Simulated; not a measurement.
The numbers below are computed, except where a source is named.
Species: Pa LVII. Configuration: [Ar] 3d10 4s2 4p5.

Code: a radial shooting solver on a logarithmic mesh with Libxc functionals. Model: scalar-relativistic Kohn-Sham, PBE, spin-unpolarised, spherical densities, point nucleus.

Energy parts (eV):
part                       energy
total                  -673151.24
kinetic                 800157.01
electron-nucleus      -1583610.30
Hartree                 119434.22
exchange-correlation     -9132.18

Orbitals (lengths in bohr, moments of r in powers of bohr; <r^-3> diverges for s and p1/2; r(max) is where P^2 peaks):
orbital  occ.  eigenvalue (eV)  <r^-3>       <r^4>    r(max)      <r^2>
1s          2        -116223.6       -   2.068e-07  0.008273  0.0002694
2s          2        -24198.78       -  0.00002831   0.04905   0.004023
2p          6        -20693.02   45500  0.00002550   0.04181   0.003578
3s          2        -8308.922       -   0.0009398    0.1378    0.02508
3p          6        -7324.097   11420    0.001086    0.1400    0.02652
3d         10        -6492.201    1288   0.0008074    0.1139    0.02177
4s          2        -3976.206       -     0.01329    0.2916    0.09796
4p          5        -3609.791    3946     0.01614    0.3051     0.1073

The highest occupied level is 4p at -3609.8 eV. For comparison, the ionisation energy in NIST's Atomic Spectra Database is 3558 eV (theoretical). In exact Kohn-Sham theory the highest level is minus the ionisation energy, but local and semilocal functionals leave it too shallow, through self-interaction and a potential that decays too fast; potentials with the right tail come closer.

Beside tabulated values, note that spin-unpolarised runs miss the spin-polarisation part of the exchange energy of open shells, and scalar-relativistic runs lack spin-orbit coupling.

The calculation behind this needed 0.13 s (wall time) on one thread (processor not recorded).
